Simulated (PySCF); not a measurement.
**Polarisability and C₆ of Po (polonium, neutral)**

[Xe] 4f14 5d10 6s2 6p4, high-spin 3P determinant. Computed with PySCF 2.14 in def2-QZVPPD with the def2 core potential (60 electrons), with scalar relativity through the core potential. Coupled (time-dependent) response in atomic units; α is the mean over directions.

```json
{"method": "UHF", "mean α (bohr³)": "44.75", "α xx, yy, zz": "41.32, 51.60, 41.32", "C₆ (like pair)": "549.5", "S(−4)": "474.5"}
{"method": "PBE", "mean α (bohr³)": "49.26", "α xx, yy, zz": "45.17, 57.42, 45.17", "C₆ (like pair)": "610.5", "S(−4)": "642.5"}
{"method": "PBE0", "mean α (bohr³)": "46.87", "α xx, yy, zz": "43.14, 54.33, 43.14", "C₆ (like pair)": "577.6", "S(−4)": "549.9"}
```

S(−4) is the Cauchy moment in α(ω) = α(0) + S(−4) ω² + …

Reference α: 44 ± 4 bohr³ (recommended; Schwerdtfeger and Nagle, table of static dipole polarizabilities (2023 update)). Published C₆: 424.0 (Gould and Bucko (2016)).

Spin-orbit coupling is absent.

α(iu) at PBE0:

```csv
u (hartree),α(iu) (bohr³)
0,46.87
0.0500,45.55
0.100,42.16
0.200,33.35
0.300,25.66
0.500,15.94
0.750,9.969
1.00,6.964
1.50,4.146
2.00,2.846
3.00,1.626
5.00,0.7402
```

A single London oscillator, α(iu) = α/(1 + u²/ω²), gives C₆ = (3/4) ω α². Matching the computed C₆ needs ω = 4 × 577.6 / (3 × 46.87²) = 0.351 hartree.

The components differ because the open shell of this determinant is not spherical; for a pure term their mean is the scalar polarisability.

Energies and moments cover only the electrons outside the core potential. Spin-orbit coupling is strong in this species (close to jj coupling), so the high-spin LS determinant is a model state, not a physical level.
